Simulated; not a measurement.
Results of a calculation; reference values are marked as such.
Species: Ar4+. Configuration: [Ne] 3s2 3p1 4f1 (not the ground configuration). Level of theory: scalar-relativistic Kohn-Sham, r2SCAN, spin-polarised, spherical densities, finite nucleus; open shells are filled with parallel spins first; meta-GGA in the generalised Kohn-Sham scheme; Fermi nuclear charge, rms radius 3.4274 fm (a radial shooting solver on a logarithmic mesh with Libxc functionals).

X-ray form factor f0, the Fourier transform of the density (f0(0) = 14):

| sin(theta)/lambda (1/angstrom) | f0 (electrons) |
|---|---|
| 0.05 | 13.661 |
| 0.1 | 12.882 |
| 0.15 | 12.044 |
| 0.2 | 11.290 |
| 0.25 | 10.589 |
| 0.3 | 9.916 |
| 0.4 | 8.703 |
| 0.5 | 7.725 |
| 0.6 | 6.932 |
| 0.8 | 5.586 |
| 1 | 4.396 |
| 1.25 | 3.206 |
| 1.5 | 2.400 |
| 2 | 1.607 |

Cost: the run behind this needed 0.13 s (wall time) on one thread (processor not recorded).
